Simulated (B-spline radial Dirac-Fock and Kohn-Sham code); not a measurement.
# Dipole and non-dipole photoemission parameters of Fr 4s

System: the free francium atom, [Rn] 7s1; threshold 1153.0 eV (tabulated edge). Model: Dirac-Hartree-Slater photoionisation with a Latter tail; cross sections with all multipoles, angular parameters from the dipole term and its interference with E2. Program: a radial finite-basis atomic code.

For linearly polarised light dσ/dΩ = σ/(4π) [1 + β P₂(cos θ) + (δ + γ cos²θ) sin θ cos φ], with θ from the polarisation vector and φ the angle between the beam and the projection of the electron momentum on the plane normal to the polarisation.

```
hν (eV)  σ (kb)      β       γ
 1253.6    33.0  1.578   0.882
 1486.9    27.7  1.655   0.889
   2000       ?      ?       ?
   2300    16.2  1.769   0.757
 2984.4    11.1  1.806   0.615
   3340    9.38  1.819   0.545
   4250    6.45  1.842   0.384
   4770    5.33  1.850   0.302
   6710    2.95  1.870   0.064
   7490    2.43  1.875  -0.004
   8410    1.98  1.880  -0.068
```

Q: Give the values at 2000 eV.

A: σ = 19.5 kb, β = 1.741, γ = 0.814. For an s subshell δ is negligible.

Values without a named source are computed, but for edge energies of neutral atoms, which are taken from tables.
